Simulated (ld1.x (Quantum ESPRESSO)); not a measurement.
# Which change was made? (Np, TM)

neptunium (Np), norm-conserving Troullier–Martins (Kleinman–Bylander form), made with ld1.x (Quantum ESPRESSO) 7.5 (PBEsol, scalar-relativistic). Core [Xe] 4f14 5d10 6s2, reference 5f4 6p6 6d2 7s1 7p0. Waves: 7s (bound): rc 2.75 bohr; 6p (bound): rc 2.45 bohr; 6d (bound): rc 3.85 bohr; 5f (bound): rc 1.65 bohr. Local part: all-electron potential smoothed inside 3.30 bohr (lloc = -2). Core correction: none.

Cutoffs, loose and tight: the cutoffs (Ry, on a coarse ladder) from which the occupation-weighted sum of valence levels, in a spherical-Bessel basis at the reference potential, stays within 10 and 1 mRy of its value at 400 Ry. They do not see the model core or the augmentation charge, which bear on the density cutoff. Test errors are all-electron minus pseudo excitation energies from the reference, over the configurations 5f4 6p6 6d1 7s2 7p0; 5f4 6p6 6d1 7s1 7p0; 5f4 6p6 6d1 7s0 7p0; 5f4 6p6 6d1.5 7s1.5 7p0; 5f4 6p6 6d0 7s2 7p1; 5f5 6p6 6d1 7s0 7p0; 5f4 6p5 6d1 7s2 7p0; variants that change the core or the reference have their own tests.

The base gives: outcome: generated; cutoff, loose: 100 Ry; cutoff, tight: 110 Ry; bound ghosts: none; largest test error (meV): -237.

Task: After one change the result is: outcome: generated; cutoff, loose: 70 Ry; cutoff, tight: 80 Ry; bound ghosts: none; largest test error (meV): -148. Which change was it?
A. wave 5f (bound): rc 1.65 bohr becomes 5f (bound): rc 2.24 bohr
B. wave 5f (bound): rc 1.65 bohr becomes 5f (bound): rc 1.36 bohr
C. wave 5f (bound): rc 1.65 bohr becomes 5f (bound): rc 1.18 bohr

Result: A. The others give: wave 5f (bound): rc 1.65 bohr becomes 5f (bound): rc 1.18 bohr → outcome: generated; cutoff, loose: 140 Ry; cutoff, tight: 160 Ry; bound ghosts: none; largest test error (meV): -254 | wave 5f (bound): rc 1.65 bohr becomes 5f (bound): rc 1.36 bohr → outcome: generated; cutoff, loose: 120 Ry; cutoff, tight: 140 Ry; bound ghosts: none; largest test error (meV): -250.

Time and hardware: 4 timed runs behind this took 3.8 s of wall time each, on one thread (processor not recorded).
